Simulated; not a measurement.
Am, 95 electrons, occupied as [Rn] 5f7 7s2. Calculated with a radial shooting solver on a logarithmic mesh with Libxc functionals: scalar-relativistic Kohn-Sham, BLYP, spin-polarised, spherical densities, finite nucleus; open shells are filled with parallel spins first (spin-orbit coupling, left out, can overturn this in heavy ions); Fermi nuclear charge, rms radius 5.9048 fm.

Local quantities along the radius. ELF = 1/(1 + alpha^2) is the electron localisation function; alpha = (tau - tau_W)/tau_unif compares the Pauli kinetic energy density with that of the uniform gas (summed over spins). tau is taken from the large components.

| r (bohr) | ELF | alpha |
|---|---|---|
| 0.001462 | 0.999 | 0.02555 |
| 0.001729 | 0.999 | 0.02877 |
| 0.002045 | 0.999 | 0.03295 |
| 0.002419 | 0.999 | 0.03848 |
| 0.002862 | 0.998 | 0.04595 |
| 0.003386 | 0.997 | 0.05631 |
| 0.004005 | 0.995 | 0.07104 |
| 0.004738 | 0.991 | 0.09265 |
| 0.005649 | 0.984 | 0.1273 |
| 0.006683 | 0.969 | 0.1795 |
| 0.007905 | 0.935 | 0.2633 |
| 0.009352 | 0.863 | 0.3991 |
| 0.01106 | 0.727 | 0.6131 |
| 0.01309 | 0.544 | 0.9162 |
| 0.01548 | 0.393 | 1.242 |
| 0.01831 | 0.336 | 1.407 |
| 0.02166 | 0.379 | 1.279 |
| 0.02583 | 0.515 | 0.9707 |
| 0.03056 | 0.657 | 0.7221 |
| 0.03614 | 0.737 | 0.5974 |
| 0.04276 | 0.732 | 0.6055 |
| 0.05058 | 0.627 | 0.7717 |
| 0.05983 | 0.449 | 1.107 |
| 0.07078 | 0.351 | 1.361 |
| 0.08372 | 0.423 | 1.167 |
| 0.09904 | 0.599 | 0.8177 |
| 0.1181 | 0.702 | 0.6510 |
| 0.1397 | 0.641 | 0.7491 |
| 0.1653 | 0.422 | 1.171 |
| 0.1955 | 0.312 | 1.486 |
| 0.2313 | 0.473 | 1.056 |
| 0.2736 | 0.675 | 0.6935 |
| 0.3236 | 0.708 | 0.6423 |
| 0.3828 | 0.565 | 0.8775 |
| 0.4528 | 0.339 | 1.397 |
| 0.54 | 0.355 | 1.348 |
| 0.6388 | 0.576 | 0.8571 |
| 0.7556 | 0.640 | 0.7503 |
| 0.8939 | 0.541 | 0.9213 |
| 1.057 | 0.438 | 1.132 |
| 1.251 | 0.452 | 1.101 |
| 1.48 | 0.531 | 0.9389 |
| 1.75 | 0.547 | 0.9103 |
| 2.07 | 0.442 | 1.123 |
| 2.469 | 0.261 | 1.684 |
| 2.921 | 0.164 | 2.262 |
| 3.455 | 0.195 | 2.029 |
| 4.087 | 0.395 | 1.238 |
| 4.835 | 0.682 | 0.6831 |
| 5.719 | 0.841 | 0.4352 |
| 6.765 | 0.882 | 0.3650 |
| 8.003 | 0.851 | 0.4178 |
| 9.467 | 0.708 | 0.6427 |
| 11.29 | 0.348 | 1.370 |
| 13.35 | 0.064 | 3.827 |

On this mesh the ELF has minima near r = 0.018, 0.071, 0.20, 0.45, 1.1, 2.9 bohr, which separate the shells, and maxima near 0.036 (0.74), 0.12 (0.70), 0.32 (0.71), 0.76 (0.64), 1.8 (0.55), 6.8 (0.88).

Time and hardware: the calculation behind this took 0.37 s (wall time) on one thread (processor not recorded).
